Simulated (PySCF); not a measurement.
Screening by computed properties: pick the candidate that meets the target.

Each SMILES stands for a single optimised conformer of the isolated species, non-relativistic unless stated; the electronic structure was computed with PySCF and density fitting.

Dipoles, sizes and rotational constants follow the conformer. The torsions of the flexible species, by atom-mapped SMILES:
- `[CH2:1]=[C:2]1[SiH2:3][O:4][Si@:5]1([Cl:6])[CH:7]=[O:8]`: O4–Si5–C7–O8 160°
- `[CH3:1][c:2]1[cH:3][cH:4][cH:5][c:6]([N+:7](=[O:8])[O-:9])[cH:10]1`: C5–C6–N7–O8 180°
- `[CH3:1][O:2][c:3]1[cH:4][cH:5][cH:6][c:7]([CH2:8][NH2:9])[cH:10]1`: C1–O2–C3–C4 2°, C6–C7–C8–N9 89°, H–N9–C8–C7 59°, H–N9–C8–C7 -58°
- `[CH2:1]=[CH:2][C@@H:3]([CH3:4])[NH:5][c:6]1[cH:7][cH:8][o:9][cH:10]1`: C1–C2–C3–C4 7°, C2–C3–N5–C6 165°, C3–N5–C6–C7 159°
- `[CH:1]#[C:2][CH2:3][C:4](=[O:5])[NH:6][C@H:7]([CH3:8])[CH:9]=[CH2:10]`: C2–C3–C4–O5 -149°, C3–C4–N6–C7 180°, C4–N6–C7–C8 -117°, N6–C7–C9–C10 129°

Task: Wanted: dipole moment between 3.5 D and 4.4 D (PBE0/pcSseg-1) and HOMO energy below -6 eV (PBE0/pcSseg-1), at GFN2-xTB geometries. Which candidate meets both?
A. `C=C[C@@H](C)Nc1ccoc1`
B. `C#CCC(=O)N[C@H](C)C=C`
C. `C=C1[SiH2]O[Si@]1(Cl)C=O`
D. `COc1cccc(CN)c1`
E. `Cc1cccc([N+](=O)[O-])c1`

Result: C. Computed values:
```
                 species  dipole moment  HOMO energy
    C=C[C@@H](C)Nc1ccoc1         1.67 D     -5.64 eV
          COc1cccc(CN)c1         2.64 D     -6.45 eV
   C#CCC(=O)N[C@H](C)C=C         3.23 D     -7.24 eV
C=C1[SiH2]O[Si@]1(Cl)C=O         3.75 D     -7.13 eV
 Cc1cccc([N+](=O)[O-])c1         5.03 D     -7.82 eV
```

Cost: 5 timed runs behind this (PBE0/pcSseg-1 NMR shielding; inputs of 13 to 21 atoms) needed 40 to 57 s of wall time each (median 47 s), on one thread of Intel Xeon (where recorded). Some hosts were shared with other jobs, which can slow a run.
